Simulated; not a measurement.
The numbers below are computed, except where a source is named.
Q: The radium ion Ra11+ is in [Xe] 4f14 5d9. Code: a radial shooting solver on a logarithmic mesh with Libxc functionals. Model: non-relativistic Kohn-Sham, PBE, spin-polarised, spherical densities, point nucleus. Open shells are filled with parallel spins first. One electron is removed from 5s, 5p, 5d, 4f in turn, with full relaxation. Which removal costs least, and what does each cost?

A: 5d 233.23 eV; 5p 310.84 eV; 5s 355.41 eV; 4f 480.02 eV. The 5d electron leaves first.

Cost: 5 timed runs behind this needed 0.15 to 0.16 s of wall time each (median 0.16 s), on one thread (processor not recorded).
